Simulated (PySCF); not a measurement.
2,3-dimethyl-1-pentene, C7H14.
Numbering: `[CH2:1]=[C:2]([CH3:3])[C@H:4]([CH3:5])[CH2:6][CH3:7]` (hydrogens: H8, H9 on C1; H10, H11, H12 on C3; H13 on C4; H14, H15, H16 on C5; H17, H18 on C6; H19, H20, H21 on C7)

Theory: PBE0-D3(BJ)/def2-SVP geometry optimisation, gas phase (PySCF 2.14.0).

Task: List the bond lengths, angles and torsions at this level.

Result: 
| bond | length (bohr) | order |
| --- | --- | --- |
| C1=C2 | 2.529 | double |
| C2–C3 | 2.836 | single |
| C2–C4 | 2.863 | single |
| C4–C5 | 2.889 | single |
| C4–C6 | 2.899 | single |
| C6–C7 | 2.871 | single |
| C1–H8 | 2.068 | single |
| C1–H9 | 2.068 | single |
| C3–H10, C3–H11, C3–H12 | 2.081 | single |
| C4–H13 | 2.088 | single |
| C5–H14, C5–H15, C5–H16 | 2.081 | single |
| C6–H17 | 2.088 | single |
| C6–H18 | 2.086 | single |
| C7–H19, C7–H20, C7–H21 | 2.081 | single |

Bonds in one row agree within 0.02 bohr and their mean is given. Orders are formal, as drawn. A selection of angles:
| angle | degrees |
| --- | --- |
| C2–C1–H8 | 121.1 |
| C2–C1–H9 | 121.6 |
| H8–C1–H9 | 117.2 |
| C1–C2–C3 | 121.5 |
| C1–C2–C4 | 121.0 |
| C3–C2–C4 | 117.5 |
| C2–C3–H10 | 111.4 |
| H10–C3–H11 | 108.0 |
| C2–C4–C5 | 111.7 |
| C2–C4–C6 | 112.5 |
| C2–C4–H13 | 106.6 |
| C5–C4–C6 | 110.9 |
| C5–C4–H13 | 107.7 |
| C6–C4–H13 | 107.2 |
| C4–C5–H14 | 110.6 |
| H14–C5–H15 | 108.1 |
| C4–C6–C7 | 114.1 |
| C4–C6–H17 | 109.3 |
| C4–C6–H18 | 107.9 |
| C7–C6–H17 | 110.0 |
| C7–C6–H18 | 109.7 |
| H17–C6–H18 | 105.4 |
| C6–C7–H19 | 111.6 |
| H19–C7–H20 | 107.9 |

Torsions: C1–C2–C4–C5 -115° (anticlinal); C2–C4–C6–C7 -57° (synclinal).

The 6 C–C bonds span 1.338 Å (C1=C2, drawn double) to 1.534 Å (C4–C6, drawn single), a spread of 0.196 Å. Of the pairs four or more bonds apart, C2···H19 is among the closest relative to their van der Waals radii: 2.74 Å, 95 % of the sum of Bondi's values.

Point group: C1 (no symmetry element, even within 0.4 Å). Stationary, but not proved a minimum. One conformer, not necessarily the lowest.

Run time: the PBE0-D3(BJ)/def2-SVP geometry optimisation behind this (21 atoms in its input) took 94 s of wall time on one thread of Intel Xeon Platinum 8559C, with a peak memory of 0.8 GiB. The host was shared with other jobs, which can slow a run.
